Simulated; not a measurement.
PBE against PBE0 for ReH3. Each level is taken at its own relaxed geometries (where no basis is named, def2-TZVP with def2 ECPs; DFT functionals carry a dispersion term only where D3 is named).

The structure compared is the lowest at PBE0 among those that both levels reach and that pass the checks made (modes over 15 cm⁻¹, clear bonding, no singlet with degenerate open orbitals and, where defined, T1 under 0.022 for singlets or 0.03 for open shells and <S²> within 0.1 of the pure value). Its geometry at PBE0:

```xyz
4

Re    -0.0980    -0.1821    -0.0496
H      1.4611     0.4459    -0.0816
H     -0.4193     1.4667    -0.1153
H     -0.9326    -1.7253    -0.2244
```
Charge 0, spin multiplicity 5.

```json
[
 {"quantity": "triplet above quintet (kcal/mol)", "PBE": "-0.5", "r2SCAN": "6.9", "PBE0": "5.1", "PBE − PBE0": "-5.6"},
 {"quantity": "C2v saddle (planar with angles of 80°, 140° and 140°; mode on H atoms) above the Cs minimum of the quintet (kcal/mol)", "PBE": "0.2", "r2SCAN": "0.0", "PBE0": "0.0", "PBE − PBE0": "+0.2"},
 {"quantity": "shortest Re–H bond of the quintet (Å)", "PBE": "1.686", "r2SCAN": "1.684", "PBE0": "1.681", "PBE − PBE0": "+0.005"},
 {"quantity": "longest Re–H bond of the quintet (Å)", "PBE": "1.753", "r2SCAN": "1.762", "PBE0": "1.763", "PBE − PBE0": "-0.010"},
 {"quantity": "highest mode of the quintet (cm⁻¹)", "PBE": "1986", "r2SCAN": "2013", "PBE0": "2035", "PBE − PBE0": "-50"},
 {"quantity": "harmonic zero-point energy of the quintet (kcal/mol)", "PBE": "10.09", "r2SCAN": "9.90", "PBE0": "9.81", "PBE − PBE0": "+0.28"}
]
```

Rows whose sign PBE reverses: triplet above quintet.

Energy differences are electronic, without zero-point terms. Open shells are unrestricted. Only some starts were tried; other isomers or loose complexes may lie lower. Multiplicity 1 is left out (<S²> = 1.002 at PBE0). Modes are matched by rank, not by symmetry. The multiplicity alone is fixed; the levels may sit in different spatial states. CCSD(T) was run as well, but none of its ends passes the checks.

PBE0 is itself an approximate functional, so these are differences between two approximations. Differences are taken before rounding.
Like structures have the same bonds, angles within 12° and torsions within 30°; open shells and d-metal species must also agree within 0.045 Å and 12 % in the top mode, and such a diatomic may not be both longer by over 0.015 Å and stiffer by over 3 % at one level, to screen out the grossest mismatches of electronic state.
Spin–orbit coupling is left out, which matters for heavy atoms.
Bonds are judged by distance (1.2 times the sum of covalent radii, 1.32 for bridging hydrogen, 1.5 where pieces are held stiffly; atoms across a flat four-ring of two O, N, S or halogen bridges, and doubly bridged s-block atoms, are not joined).
